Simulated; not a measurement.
Values are calculated unless marked as measured or tabulated.
Initial-state core-level shifts of the radon ion Rn+ when its valence configuration changes from [Hg] 6p5. Code: a radial shooting solver on a logarithmic mesh with Libxc functionals. Model: Dirac Kohn-Sham, LDA (Slater exchange, Perdew-Wang correlation), spin-unpolarised, spherical densities, finite nucleus; open shells are shared between the two j in proportion to 2j + 1; Fermi nuclear charge, rms radius 5.6915 fm. Shifts are changes of the shell-averaged eigenvalues in eV (positive: less bound); the change of the density at the nucleus, which sets a Mossbauer isomer shift, is in e/bohr^3, on a base of 3.744e+06.

| valence | 2p | 3p | 4s | 4d | density at nucleus |
|---|---|---|---|---|---|
| [Xe] 4f14 5d9.5 6s2 6p5.5 | -3.707 | -3.616 | -3.518 | -3.500 | +75.5 |
| [Xe] 4f14 5d10 6s1.5 6p5.5 | -0.854 | -0.862 | -0.862 | -0.859 | -267.3 |
| [Xe] 4f14 5d10 6s1 6p6 | -1.697 | -1.713 | -1.712 | -1.708 | -540.5 |
| [Xe] 4f14 5d9 6s2 6p6 | -7.442 | -7.254 | -7.051 | -7.012 | +152.4 |
| [Xe] 4f13 5d10 6s2 6p6 | -25.428 | -28.027 | -23.886 | -22.331 | +494.9 |

Time and hardware: 6 timed runs behind this took 0.18 s of wall time each, on one thread (processor not recorded).
